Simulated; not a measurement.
Reaction (redistribution): `N[SiH]([SiH3])Cl` + `B[CH](F)[GeH3]` → `B[SiH]([SiH3])Cl` + `N[CH](F)[GeH3]`

Computed with an electronic-structure code on PBE0-D4/def2-TZVP structures; ΔE is electronic, products minus reactants. CCSD(T)/CBS is the MP2 limit (def2-TZVPP, def2-QZVPP) plus CCSD(T) − MP2 in def2-TZVPP, frozen cores. DFT in def2-TZVPP. B3LYP here is the variant with VWN-RPA as its local correlation; programs differ in this. For Ge outer-core shells are correlated without core-valence functions, which leaves a few kJ/mol of doubt a bond. Scalar relativity is left out up to krypton. Each species was taken in one conformer, which may not be the lowest.

```tsv
level	ΔE (kJ/mol)	difference from CCSD(T)/CBS
PBE-D4	124.5	-7.2
r2SCAN-D4	132.5	0.8
PBE0-D4	126.4	-5.3
B3LYP-D4	129.9	-1.8
ωB97X-V	123.8	-7.9
ωB97M-V	135.5	3.8
B2PLYP	131.8	0.1
PBE	123.3	-8.4
r2SCAN	132.3	0.6
PBE0	125.5	-6.2
B3LYP	128.0	-3.7
HF/def2-TZVPP	121.0	-10.7
MP2/def2-TZVPP	139.0	7.3
SCS-MP2/def2-TZVPP	133.1	1.4
CCSD/def2-TZVPP	127.3	-4.4
CCSD(T)/def2-TZVPP	128.8	-2.9
HF/def2-QZVPP	122.3	-9.4
MP2/def2-QZVPP	141.2	9.5
SCS-MP2/def2-QZVPP	135.1	3.4
HF/CBS(def2)	122.5	-9.2
MP2/CBS(def2)	141.9	10.2
CCSD/CBS(def2)	130.2	-1.5
CCSD(T)/CBS	131.7	0
```

Largest T1 diagnostic among the species: 0.012.

In def2-TZVPP, CCSD(T) changes the Hartree–Fock value by +7.8 kJ/mol (the triples alone add +1.4 kJ/mol) and MP2 changes it by +18.1 kJ/mol.

CCSD(T)/CBS has its own doubt, a few kJ/mol and more with outer-core shells, so smaller differences from it don't rank the levels.

Wall-clock times of runs on species here (10 atoms): PBE-D4/def2-TZVPP single point (4 runs), 1.3 to 4.1 s each on 2 to 4 threads; PBE0-D4/def2-TZVP vibrational analysis (2 runs), 3.1 to 3.4 min each on 2 threads. They ran on various Arm Neoverse and Intel Xeon processors (where recorded). Some hosts were shared, so the times are rough. The program was a development build.
